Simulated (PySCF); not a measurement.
**Simulated characterisation data**

No solvent, fast rotation and ring inversion assumed for equivalent nuclei, single conformer, non-relativistic. GFN2-xTB geometry; NMR shieldings at PBE0/pcSseg-1/GIAO; B3LYP/pcJ-1 coupling constants (spin–dipole term left out of most H,H and C,H couplings); PySCF 2.14.0 with density-fitted response routines.

δ = σ(ref) − σ, references computed at the same level: 1H (31.72 ppm), 13C (186.93 ppm) vs TMS. Multiplet labels drop J under 1 Hz and among equivalent protons, and merge close values. Unscaled 3J(H,H) run several per cent high. Splittings of carbon signals by F and P are missing where no couplings were computed. Where no couplings were computed, multiplicities follow the n + 1 count of equivalent neighbours, and m marks all less simple cases (inequivalent or close neighbours, rings, F or P nearby). Shifts are as computed. Against solution values, carbons near 30 ppm lie about +3 ppm off and those near 130 ppm about +5 ppm; carbons on Cl a further +6 ppm. Of 1211 compounds with measured shifts, 218 miss one by over three times the rms of a fit or turn the order of signals round; such compounds aren't used in these exercises. Across acyclic CH2–CH2 and CH–CH2 bonds, 3J(H,H) assumes equally populated rotamers. Carbons bonded to Cl come out too deshielded.

Compound 1 (C8H7N). 1H NMR (500 MHz, computed): δ 6.95 (m, 2H), 6.91 (s, 1H), 6.52 (m, 2H), 5.19 (s, 2H). 13C{1H} NMR (computed): δ 179.0 (C), 155.2 (C), 123.4 (CH), 118.5 (CH), 114.0 (CH), 89.3 (CH2). Structure: SMILES C=C=C=Cn1cccc1.

Compound 2 (C6H8ClFO2). 1H NMR (500 MHz, computed): δ 3.61 (s, 3H), 1.71 (m, 1H), 1.69 (m, 3H), 1.33 (m, 1H). 13C{1H} NMR (computed): δ 187.5, 91.8, 73.9, 58.3, 28.4, 16.9. Structure: `[C@]1(OC)(C(=O)Cl)C[C@@]1(C)F`.

Compound 3 (C5H9N). 1H NMR (500 MHz, computed): δ 1.98 (d, J = 6.5 Hz, 2H), 1.83 (nonet, J = 6.8 Hz, 1H), 1.12 (d, J = 6.9 Hz, 6H). 13C{1H} NMR (computed): δ 124.0 (C), 31.9 (CH), 26.5 (CH2), 24.2 (CH3). Structure: isovaleronitrile (CC(C)CC#N).

Compound 4 (C5H9N). 1H NMR (500 MHz, computed): δ 7.50 (d, 1H), 7.06 (d, 1H), 6.82 (m, 1H), 6.66 (m, 1H), 2.27 (m, 2H), 1.16 (t, 3H). 13C{1H} NMR (computed): δ 152.2 (CH2), 151.0 (CH), 148.3 (CH), 29.7 (CH2), 17.0 (CH3). Structure: `InChI=1S/C5H9N/c1-3-4-5-6-2/h4-5H,2-3H2,1H3/b5-4+`.

Wall-clock times: PBE0/pcSseg-1 NMR shielding (4 runs, 15 to 18 atoms), 12 to 46 s each; B3LYP/pcJ-1 indirect spin-spin coupling (15 atoms), 42 s. They ran on one thread of Arm Neoverse V1 or Intel Xeon at 2.5 GHz (where recorded). This isn't a like-for-like benchmark. Some hosts were shared with other jobs, which can slow a run.
